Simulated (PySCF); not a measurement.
Input for PySCF:
```python
from pyscf import gto, scf, ci

mol = gto.Mole()
mol.atom = '''
    Si    0.47489047   -0.31017260    0.29742177
    F     0.76406834    1.21301576    0.69099637
    F     1.50738104   -0.55776084   -0.90061000
    C    -1.27617208   -0.48532454   -0.33854693
    C    -2.24938366    0.38729854   -0.11418193
    H     0.89458061   -1.13472455    1.40618836
    H    -1.50102596   -1.36639331   -0.92787210
    H    -2.08561154    1.28094004    0.46584414
    H    -3.24611965    0.25345593   -0.50516931
'''
mol.basis = 'def2-svp'
mol.verbose = 4
mol.max_memory = 1800
mol.build()

mf = scf.RHF(mol)
mf.kernel()

myci = ci.CISD(mf, frozen=9)
myci.kernel()
print('E(CISD) = %.10f' % myci.e_tot)
```

Question: What does this run give for the total energy, nuclear repulsion energy, SCF-reference dipole moment, SCF-reference HOMO energy, SCF-reference HOMO-LUMO gap?

Answer: 
```
Quantity                            Value
---------------------------  ------------
total energy                 -566.3193 Eh
nuclear repulsion energy      230.8013 Eh
SCF-reference dipole moment        2.92 D
SCF-reference HOMO energy       -11.11 eV
SCF-reference HOMO-LUMO gap      14.15 eV
```
